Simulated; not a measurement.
Values are calculated unless marked as measured or tabulated.
Kinetic energies: the exact non-interacting value of the Kohn-Sham orbitals and orbital-free approximations, in hartree. Species: Sm51+ [Ne] 3s1; Bh [Rn] 5f14 6d5 7s2; N [He] 2s2 2p3; Ar [Ar]. Level of theory: non-relativistic Kohn-Sham, exchange-only PBE, spin-polarised, spherical densities, point nucleus (a radial shooting solver on a logarithmic mesh with Libxc functionals). Every spin shell is full or empty, so the densities are truly spherical. Functionals are evaluated on that one density, not self-consistently.

functional      Sm51+       Bh        N       Ar
exact         7321.55  36732.4  54.3578  526.643
Thomas-Fermi   6865.4    35194   49.359   489.48
TF + vW/9      7308.0    36503   54.250   523.68
TF + vW/5      7662.1    37551   58.163   551.04
APBEK          7362.9    36753   54.453   528.12
revAPBEK       7384.7    36797   54.800   529.86
Perdew 92      7308.9    36506   54.260   523.75
Thakkar        7330.0    36422   54.457   526.12
Pearson        7247.6    36458   52.619   519.15
LKT            9326.6    41976   78.756   679.92
PG1            8949.1    40809   74.982   650.18

Cost: 4 timed runs behind this needed 0.14 to 0.54 s of wall time each, on one thread (processor not recorded).
